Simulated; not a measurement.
The numbers below are computed, except where a source is named.
Question: Coulomb parameter of the 6d shell of neutral copernicium in the model configuration [Rn] 5f14 6d8 7s2 7p2, as a second difference U = [E(n + 0.25) + E(n - 0.25) - 2 E(n)] / (0.25)^2 with all orbitals relaxed. "Bare": the charge of the atom changes with n. "Screened": the 7p shell takes up the change at fixed total charge, which measures U(6d,6d) + U(7p,7p) - 2 U(6d,7p). Code: a radial shooting solver on a logarithmic mesh with Libxc functionals. Model: scalar-relativistic Kohn-Sham, PBE, spin-unpolarised, spherical densities, point nucleus. Estimate both.

Answer: U(bare) = 9.306 eV, U(screened by 7p) = 2.175 eV, against the Slater integral F0(6d,6d) = 14.958 eV with frozen orbitals. The step up makes a negative ion, whose loosely bound charge lowers the bare value.

Cost: 5 timed runs behind this took 0.21 to 0.23 s of wall time each (median 0.22 s), on one thread of Arm Neoverse V2. The hosts were shared with other jobs.
